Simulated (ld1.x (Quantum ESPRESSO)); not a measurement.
## Scattering properties, TM potential for Ti

Ti (Z = 22), norm-conserving Troullier–Martins (Kleinman–Bylander form), made with ld1.x (Quantum ESPRESSO) 7.5 (PBE, scalar-relativistic). Core [Ne], reference 3s2 3p6 3d1 4s0 4p0 (charge +3). Waves: 3s (bound): rc 1.20 bohr; 3d (bound): rc 2.15 bohr; 4f channel at 0.1 Ry: rc 2.20 bohr; 3p (bound): rc 1.35 bohr. Local part: the p channel. Core correction: none.

The phase is arctan(r·u′/u) with u = r·R(r), unwrapped; energies in Ry, scanned from -9 to 5 Ry. A pole is an energy at which the radial function vanishes at the test radius. The pseudo phase is shifted by a multiple of π to meet the all-electron one at the reference energy, and phase errors are pseudo minus all-electron; the curves can meet again beyond the range given. Levels narrower than the energy grid can be missing from the lists of poles.

**Question.** For each channel, where are the poles, and over which energies does the pseudopotential scatter like the atom?

**Answer.**

```json
{"channel": "s", "radius (bohr)": "2.40", "reference energy (Ry)": "-6.99", "poles, all-electron": "-6.93, 1.17", "poles, pseudo": "-6.93, 0.92", "unbroken range about the reference energy with phases within 0.05 rad": "below -2.3", "phase error 1 Ry above the reference energy (rad)": "-0.000"}
{"channel": "p", "radius (bohr)": "2.40", "reference energy (Ry)": "-5.21", "poles, all-electron": "-5.12, 2.15", "poles, pseudo": "-5.12, 2.03", "unbroken range about the reference energy with phases within 0.05 rad": "the whole range", "phase error 1 Ry above the reference energy (rad)": "-0.000"}
{"channel": "d", "radius (bohr)": "2.40", "reference energy (Ry)": "-2.55", "poles, all-electron": "-2.28, 3.48", "poles, pseudo": "-2.28, 4.45", "unbroken range about the reference energy with phases within 0.05 rad": "below -0.6", "phase error 1 Ry above the reference energy (rad)": "+0.009"}
{"channel": "f", "radius (bohr)": "2.40", "reference energy (Ry)": "0.10", "poles, all-electron": "2.91", "poles, pseudo": "2.94", "unbroken range about the reference energy with phases within 0.05 rad": "the whole range", "phase error 1 Ry above the reference energy (rad)": "+0.001"}
```

Phases in the s channel:

```json
{"E (Ry)": "-9.00", "all-electron": "1.396", "pseudo": "1.396"}
{"E (Ry)": "-8.52", "all-electron": "1.386", "pseudo": "1.386"}
{"E (Ry)": "-8.04", "all-electron": "1.372", "pseudo": "1.372"}
{"E (Ry)": "-7.56", "all-electron": "1.347", "pseudo": "1.347"}
{"E (Ry)": "-7.08", "all-electron": "1.017", "pseudo": "1.016"}
{"E (Ry)": "-6.60", "all-electron": "-1.739", "pseudo": "-1.739"}
{"E (Ry)": "-6.12", "all-electron": "-1.776", "pseudo": "-1.776"}
{"E (Ry)": "-5.64", "all-electron": "-1.801", "pseudo": "-1.801"}
{"E (Ry)": "-5.16", "all-electron": "-1.826", "pseudo": "-1.827"}
{"E (Ry)": "-4.68", "all-electron": "-1.857", "pseudo": "-1.858"}
{"E (Ry)": "-4.20", "all-electron": "-1.899", "pseudo": "-1.900"}
{"E (Ry)": "-3.72", "all-electron": "-1.958", "pseudo": "-1.960"}
{"E (Ry)": "-3.24", "all-electron": "-2.052", "pseudo": "-2.058"}
{"E (Ry)": "-2.76", "all-electron": "-2.226", "pseudo": "-2.242"}
{"E (Ry)": "-2.28", "all-electron": "-2.613", "pseudo": "-2.664"}
{"E (Ry)": "-1.80", "all-electron": "-3.425", "pseudo": "-3.523"}
{"E (Ry)": "-1.32", "all-electron": "-4.095", "pseudo": "-4.154"}
{"E (Ry)": "-0.84", "all-electron": "-4.385", "pseudo": "-4.419"}
{"E (Ry)": "-0.36", "all-electron": "-4.525", "pseudo": "-4.550"}
{"E (Ry)": "0.12", "all-electron": "-4.607", "pseudo": "-4.628"}
{"E (Ry)": "0.60", "all-electron": "-4.663", "pseudo": "-4.683"}
{"E (Ry)": "1.08", "all-electron": "-4.705", "pseudo": "-4.726"}
{"E (Ry)": "1.56", "all-electron": "-4.741", "pseudo": "-4.763"}
{"E (Ry)": "2.04", "all-electron": "-4.772", "pseudo": "-4.799"}
{"E (Ry)": "2.52", "all-electron": "-4.804", "pseudo": "-4.837"}
{"E (Ry)": "3.00", "all-electron": "-4.837", "pseudo": "-4.883"}
{"E (Ry)": "3.48", "all-electron": "-4.876", "pseudo": "-4.944"}
{"E (Ry)": "3.96", "all-electron": "-4.926", "pseudo": "-5.040"}
{"E (Ry)": "4.44", "all-electron": "-4.997", "pseudo": "-5.225"}
{"E (Ry)": "4.92", "all-electron": "-5.114", "pseudo": "-5.709"}
```

Cost: the run behind this took 1.4 s of wall time on one thread (processor not recorded).
